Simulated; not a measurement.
Values are calculated unless marked as measured or tabulated.
Sg2+, configuration [Rn] 5f14 6d3 7s1. Code: a radial shooting solver on a logarithmic mesh with Libxc functionals. Model: scalar-relativistic Kohn-Sham, RPBE, spin-polarised, spherical densities, finite nucleus; open shells are filled with parallel spins first (spin-orbit coupling, left out, can overturn this in heavy ions); Fermi nuclear charge, rms radius 5.97 fm (estimated from 0.836 A^(1/3) + 0.57 fm).

Local quantities along the radius. ELF = 1/(1 + alpha^2) is the electron localisation function; alpha = (tau - tau_W)/tau_unif compares the Pauli kinetic energy density with that of the uniform gas (summed over spins); r v_xc is r times the local exchange-correlation potential of spin up (hartree bohr). tau is taken from the large components.

r (bohr)	ELF	alpha	r v_xc
0.0006479	1.000	0.01420	-0.1744
0.0008851	1.000	0.01722	-0.1937
0.0012	1.000	0.02154	-0.2203
0.001639	0.999	0.02843	-0.2556
0.002239	0.998	0.03993	-0.2983
0.003059	0.996	0.06078	-0.3466
0.004179	0.990	0.1024	-0.3971
0.005663	0.965	0.1915	-0.4426
0.007737	0.857	0.4086	-0.4784
0.01057	0.561	0.8852	-0.4988
0.01444	0.340	1.394	-0.5203
0.01973	0.445	1.117	-0.6200
0.02673	0.693	0.6657	-0.7731
0.03652	0.733	0.6034	-0.8781
0.0499	0.467	1.069	-0.8858
0.06817	0.387	1.259	-0.9546
0.09239	0.667	0.7063	-1.192
0.1262	0.571	0.8663	-1.232
0.1724	0.346	1.374	-1.202
0.2356	0.683	0.6814	-1.507
0.3218	0.541	0.9216	-1.418
0.4361	0.326	1.437	-1.258
0.5958	0.644	0.7428	-1.503
0.814	0.508	0.9834	-1.415
1.112	0.483	1.036	-1.305
1.519	0.496	1.008	-1.199
2.059	0.408	1.205	-1.056
2.813	0.413	1.193	-0.8623
3.843	0.230	1.828	-0.5089
5.25	0.025	6.251	-0.4933
7.172	0.000	63.65	-0.1519

On this mesh the ELF has minima near r = 0.014, 0.058, 0.17, 0.37 bohr, which separate the shells, and maxima near 0.031 (0.75), 0.11 (0.69), 0.27 (0.70), 0.60 (0.64), 1.3 (0.51), 2.8 (0.41).

Self-consistent cycle (total energy in hartree, residual of the potential): 1: -40432.86891, 3e+01; 2: -40454.25045, 1e+01; 3: -40455.68957, 2e+00; 4: -40454.55112, 5e-01; 5: -40454.62302, 1e-01; 6: -40454.63330, 2e-02; 7: -40454.63504, 1e-02; 8: -40454.63502, 7e-04; 9: -40454.63503, 8e-05; 10: -40454.63503, 3e-05; 11: -40454.63503, 4e-06; 12: -40454.63503, 4e-06; 13: -40454.63503, 7e-08; 14: -40454.63503, 2e-08; 15: -40454.63503, 1e-09.

Cost: the calculation behind this took 0.5 s on one thread (processor not recorded).
